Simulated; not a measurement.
Consider the formal exchange of groups at a C–C bond: `N=C(Br)CO` + `BF` → `OCBF` + `N=CBr`.

Calculated with an electronic-structure code (gas phase, PBE0-D4/def2-TZVP geometries, no zero-point term in ΔE). CCSD(T)/CBS is the MP2 limit (def2-TZVPP, def2-QZVPP) plus CCSD(T) − MP2 in def2-TZVPP, frozen cores. This one scheme is used for every species. Functionals use def2-TZVPP. B3LYP here is the variant with VWN-RPA as its local correlation; programs differ in this. For Br outer-core shells are correlated without core-valence functions, which leaves a few kJ/mol of doubt a bond. Scalar relativity is left out up to krypton. One conformer a species, not always the lowest.

`N=C(Br)CO`:

```xyz
9

N     1.162   -0.365   -0.851
C    -0.014   -0.464   -0.452
Br   -1.307   -1.712   -1.136
C    -0.551    0.410    0.638
O     0.408    1.299    1.110
H     1.429   -1.003   -1.593
H    -0.918   -0.241    1.442
H    -1.425    0.944    0.240
H     1.215    1.131    0.602
```

`BF`:

Z-matrix (Å, degrees):
```
B
F 1 1.317
H 1 1.197 2 117.8
H 1 1.198 2 117.8 3 -180.0
```

`OCBF`:

```xyz
8

O    -0.208   -0.825   -1.322
C     0.318   -0.561   -0.041
B    -0.122    0.763    0.645
F    -0.956    1.569   -0.003
H    -0.774   -0.092   -1.577
H     1.421   -0.566   -0.078
H     0.072   -1.390    0.644
H     0.250    1.102    1.732
```

`N=CBr`:

Z-matrix (Å, degrees):
```
C
N 1 1.245
Br 1 1.897 2 120.9
H 1 1.090 2 128.5 3 -180.0
H 2 1.020 1 110.9 3 180.0
```

```csv
level,ΔE (kcal/mol),difference from CCSD(T)/CBS
PBE-D4,1.2,-0.5
r2SCAN-D4,1.6,-0.1
PBE0-D4,1.3,-0.4
B3LYP-D4,1.2,-0.5
ωB97X-V,1.2,-0.5
ωB97M-V,0.7,-1.0
B2PLYP,1.3,-0.4
PBE,0.3,-1.4
r2SCAN,1.3,-0.4
PBE0,0.5,-1.2
B3LYP,-0.2,-1.9
HF/def2-TZVPP,0.5,-1.2
MP2/def2-TZVPP,3.6,1.9
SCS-MP2/def2-TZVPP,2.9,1.2
CCSD/def2-TZVPP,1.4,-0.3
CCSD(T)/def2-TZVPP,2.1,0.4
HF/def2-QZVPP,0.3,-1.4
MP2/def2-QZVPP,3.4,1.7
SCS-MP2/def2-QZVPP,2.6,0.9
HF/CBS(def2),0.3,-1.4
MP2/CBS(def2),3.3,1.6
CCSD/CBS(def2),1.0,-0.7
CCSD(T)/CBS,1.7,0
```

Largest T1 diagnostic among the species: 0.013.

In def2-TZVPP, CCSD(T) changes the Hartree–Fock value by +1.7 kcal/mol (the triples alone add +0.8 kcal/mol) and MP2 changes it by +3.2 kcal/mol. The D4 term adds +1.4 kcal/mol with B3LYP and +0.8 kcal/mol with PBE0; it sums over pairs of atoms, weighted by their polarisabilities, and B3LYP, whose exchange is more repulsive, gets the larger term.

CCSD(T)/CBS has its own doubt, a few kJ/mol and more with outer-core shells, so smaller differences from it don't rank the levels.

Wall-clock times of runs on species here (4 to 9 atoms): PBE-D4/def2-TZVPP single point (4 runs), 0.4 to 2.9 s each; B3LYP-D4/def2-TZVPP single point (4 runs), 0.45 to 5.5 s each; wB97X-V/def2-TZVPP single point (4 runs), 0.95 to 8 s each; wB97M-V/def2-TZVPP single point (4 runs), 1.1 to 12 s each; PBE0-D4/def2-TZVP relaxation (4 runs), 1.9 to 28 s each; PBE0-D4/def2-TZVP vibrational analysis (3 runs), 2.1 s to 2.5 min each. They ran on 2 to 4 threads of various AMD EPYC and Arm Neoverse processors (where recorded). Some hosts were shared with other jobs. The program was a development build.
